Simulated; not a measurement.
A set of 12 reactions (hydrogen abstraction), with CCSD(T)/CBS values in kJ/mol:

```json
{"reaction": "`[OH][GaH][Br]` + Cl• → `[OH][Ga][Br]`• + HCl", "ΔE": "-91.1"}
{"reaction": "`CN[Si](F)(F)F` + Cl• → `C[N][Si](F)(F)F`• + HCl", "ΔE": "37.5"}
{"reaction": "`[OH][GaH][Br]` + F• → `[OH][Ga][Br]`• + H–F", "ΔE": "-236.5"}
{"reaction": "`[CH3][InH][Cl]` + `F[C](F)F`• → `[CH3][In][Cl]`• + `FC(F)F`", "ΔE": "-173.3"}
{"reaction": "`[SiH3][TeH]` + H• → `[SiH3][Te]`• + H₂", "ΔE": "-143.6"}
{"reaction": "`F[SiH2][SiH3]` + Cl• → `F[SiH][SiH3]`• + HCl", "ΔE": "-48.1"}
{"reaction": "`CN([SiH3])[SiH3]` + `F[C](F)F`• → `CN([SiH2])[SiH3]`• + `FC(F)F`", "ΔE": "-76.4"}
{"reaction": "`CN[Si](F)(F)F` + H• → `C[N][Si](F)(F)F`• + H₂", "ΔE": "27.5"}
{"reaction": "`[MgH][Cl]` + `F[C](F)F`• → `[Mg][Cl]`• + `FC(F)F`", "ΔE": "-166.5"}
{"reaction": "`[MgH2]` + H• → `[MgH]`• + H₂", "ΔE": "-142.4"}
{"reaction": "`[SH][AlH][SH]` + `[OH]`• → `[SH][Al][SH]`• + H₂O", "ΔE": "-160.4"}
{"reaction": "`CO[SiH2]OC` + `[OH]`• → `CO[SiH]OC`• + H₂O", "ΔE": "-101.9"}
```

Isolated molecules relaxed with PBE0-D4/def2-TZVP; ΔE leaves out vibrations. CBS: MP2 limit from def2 TZ/QZ plus the TZ coupled-cluster correction, frozen cores. Small cases extrapolate CCSD(T) itself. DFT in def2-TZVPP. Open shells (•) are unrestricted, without spin–orbit coupling. Spin–orbit coupling would lower the free atoms: a little for Cl, F. def2 core potentials past Kr. For Br, Ga, In, Mg, Te outer-core shells are correlated without core-valence functions, so the limit isn't a true one: a few kJ/mol of doubt a bond, and 10 to 20 or more in all where bonds break to atoms. Scalar relativity is left out up to krypton. Each species was taken in one conformer, which may not be the lowest.

(1) Give the mean, mean absolute and largest difference (level minus CCSD(T)/CBS, kJ/mol) for: PBE-D4, r2SCAN-D4, ωB97X-V, ωB97M-V, B2PLYP, PBE, r2SCAN, PBE0, MP2/def2-TZVPP, SCS-MP2/def2-TZVPP, HF/def2-QZVPP, MP2/def2-QZVPP, HF/CBS(def2), CCSD/CBS(def2). (An estimate is asked.)

The largest T1 diagnostic in the set is 0.016, for `[CH3][In][Cl]`• (customary mark 0.045).

CCSD(T)/CBS is a level of theory with its own doubt, and the functionals carry their triple-zeta basis error, so these figures describe this set and don't rank the functionals.

Results:

(1) Computed: 
| level | mean | mean absolute | largest |
| --- | --- | --- | --- |
| PBE-D4 | -13.8 | 15.4 | -30.9 |
| r2SCAN-D4 | -7.6 | 11.6 | -25.7 |
| ωB97X-V | 4.9 | 7.3 | 18.0 |
| ωB97M-V | -0.2 | 5.5 | 13.1 |
| B2PLYP | -2.8 | 5.1 | -11.8 |
| PBE | -14.2 | 15.6 | -32.1 |
| r2SCAN | -7.8 | 11.8 | -26.1 |
| PBE0 | -4.9 | 6.7 | -17.2 |
| MP2/def2-TZVPP | -4.0 | 12.5 | 29.0 |
| SCS-MP2/def2-TZVPP | 1.1 | 6.5 | -19.4 |
| HF/def2-QZVPP | 31.8 | 34.6 | 100.7 |
| MP2/def2-QZVPP | -4.9 | 13.7 | 30.6 |
| HF/CBS(def2) | 31.7 | 34.5 | 100.5 |
| CCSD/CBS(def2) | 2.8 | 4.2 | 9.2 |

Wall times of runs on species here (2 to 13 atoms): PBE-D4/def2-TZVPP single point (27 runs), 0.1 to 13 s each on 2 to 4 threads; r2SCAN-D4/def2-TZVPP single point (27 runs), 0.2 to 25 s each on 2 to 4 threads; wB97X-V/def2-TZVPP single point (27 runs), 0.15 to 72 s each on 2 to 4 threads; wB97M-V/def2-TZVPP single point (27 runs), 0.15 to 91 s each on 2 to 4 threads; PBE0-D4/def2-TZVP relaxation (27 runs), 0.15 s to 3.5 min each on 2 to 4 threads, plus one NVIDIA H100 GPU for one of the runs; PBE0-D4/def2-TZVP vibrational analysis (26 runs), 0.15 s to 7.9 min each on 2 to 4 threads. They ran on various AMD EPYC, Arm Neoverse and Intel Xeon processors (where recorded). Some hosts and some GPUs were shared, so the times are rough. The program was a development build.
